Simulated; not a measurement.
The numbers below are computed, except where a source is named.
Species: the seaborgium ion Sg4+. Configuration: [Rn] 5f14 6d1.5 7p0.5 (fractional occupations, a model configuration).

Code: a radial shooting solver on a logarithmic mesh with Libxc functionals. Model: Dirac Kohn-Sham, exchange-only B88, spin-unpolarised, spherical densities, point nucleus; open shells fill j = l - 1/2 first.

Energy parts (eV):
| part | energy |
|---|---|
| total | -1110793.03 |
| kinetic | 1519871.84 |
| electron-nucleus | -3012362.55 |
| Hartree | 398702.79 |
| exchange | -17005.10 |

Orbitals (lengths in bohr, moments of r in powers of bohr):
| orbital | occ. | eigenvalue (eV) | <r> | small-component weight |
|---|---|---|---|---|
| 1s1/2 | 2 | -165993.9 | 0.01081 | 1.81e-01 |
| 2s1/2 | 2 | -32879.51 | 0.04451 | 4.39e-02 |
| 2p1/2 | 2 | -31806.37 | 0.03519 | 4.41e-02 |
| 2p3/2 | 4 | -23808.14 | 0.04757 | 3.45e-02 |
| 3s1/2 | 2 | -8689.404 | 0.1172 | 1.53e-02 |
| 3p1/2 | 2 | -8210.081 | 0.1092 | 1.53e-02 |
| 3p3/2 | 4 | -6299.782 | 0.1313 | 1.25e-02 |
| 3d3/2 | 4 | -5601.668 | 0.1122 | 1.24e-02 |
| 3d5/2 | 6 | -5254.869 | 0.1184 | 1.17e-02 |
| 4s1/2 | 2 | -2425.519 | 0.2521 | 5.86e-03 |
| 4p1/2 | 2 | -2202.708 | 0.2487 | 5.75e-03 |
| 4p3/2 | 4 | -1670.744 | 0.2898 | 4.66e-03 |
| 4d3/2 | 4 | -1337.126 | 0.2821 | 4.44e-03 |
| 4d5/2 | 6 | -1246.855 | 0.2934 | 4.20e-03 |
| 4f5/2 | 6 | -807.5679 | 0.2738 | 3.85e-03 |
| 4f7/2 | 8 | -781.6659 | 0.2791 | 3.76e-03 |
| 5s1/2 | 2 | -618.7646 | 0.5053 | 2.13e-03 |
| 5p1/2 | 2 | -524.1285 | 0.5177 | 2.02e-03 |
| 5p3/2 | 4 | -378.9738 | 0.6018 | 1.58e-03 |
| 5d3/2 | 4 | -245.0322 | 0.6470 | 1.35e-03 |
| 5d5/2 | 6 | -224.0406 | 0.6741 | 1.26e-03 |
| 6s1/2 | 2 | -130.9674 | 1.077 | 5.62e-04 |
| 6p1/2 | 2 | -100.4147 | 1.173 | 4.71e-04 |
| 6p3/2 | 4 | -74.5234 | 1.410 | 3.25e-04 |
| 5f5/2 | 6 | -71.6659 | 0.8487 | 8.04e-04 |
| 5f7/2 | 8 | -67.9460 | 0.8715 | 7.68e-04 |
| 6d3/2 | 1.5 | -41.2233 | 1.840 | 1.83e-04 |
| 7s1/2 | 0 | -39.3632 | 2.440 | 1.18e-04 |
| 6d5/2 | 0 | -39.1011 | 1.929 | 1.66e-04 |
| 7p1/2 | 0.5 | -31.7262 | 2.764 | 9.36e-05 |
| 7p3/2 | 0 | -27.0998 | 3.191 | 7.46e-05 |
| 6f5/2 | 0 | -17.2417 | 3.569 | 4.62e-05 |
| 6f7/2 | 0 | -17.1106 | 3.612 | 4.60e-05 |

The highest occupied level is 7p1/2 at -31.726 eV. The configuration is held as typed, so some empty levels lie below it. The density falls to 0.001 e/bohr^3 at r = 3.65 bohr.

Run on one thread of a shared host, so times are rough (Arm Neoverse N1): 0.33 s of CPU time, 0.33 s wall, 15 iterations on 2554 mesh points.
